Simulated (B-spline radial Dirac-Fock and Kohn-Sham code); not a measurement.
# Satellites and hypersatellites of the K lines of Ac⁴⁺

System: the Ac⁴⁺ ion in the configuration [Xe] 4f14 5d10 6s2 6p5.

Calculated with a radial atomic solver, using Dirac-Fock energy differences between relaxed states, corrected for Breit and QED terms. Each two-hole energy is an average over J within one jj subconfiguration, not an observable level; in light atoms, where LS coupling holds, the j-resolved values are not observed lines, and for a K spectator the Kα1 hypersatellite is nearly forbidden. Electron correlation is not included.

Lines without a spectator: Kα2 (K-L2) 87669.8 eV, Kα1 (K-L3) 90881.6 eV, Kβ3 (K-M2) 102089.3 eV, Kβ1 (K-M3) 102829.4 eV. Shifts in eV with one spectator hole (a dash: not computed, or left out as unreliable):

```
spectator hole      Kα2      Kα1      Kβ3      Kβ1
        K (1s)  +1321.4  +1474.1  +1726.6  +1763.2
    L2 (2p1/2)   +183.1   +262.1        –   +459.9
    L3 (2p3/2)   +109.4   +131.0   +296.9        –
    M2 (3p1/2)        –    +44.4    +76.9    +92.1
    M3 (3p3/2)   +18.12        –    +55.5    +58.1
    M4 (3d3/2)    +5.30    +2.53        –        –
    M5 (3d5/2)    -1.01    +4.39        –        –
```

Run: 98 s of CPU time on 1 thread of Neoverse-N1 (shared host), peak memory 0.65 GiB.
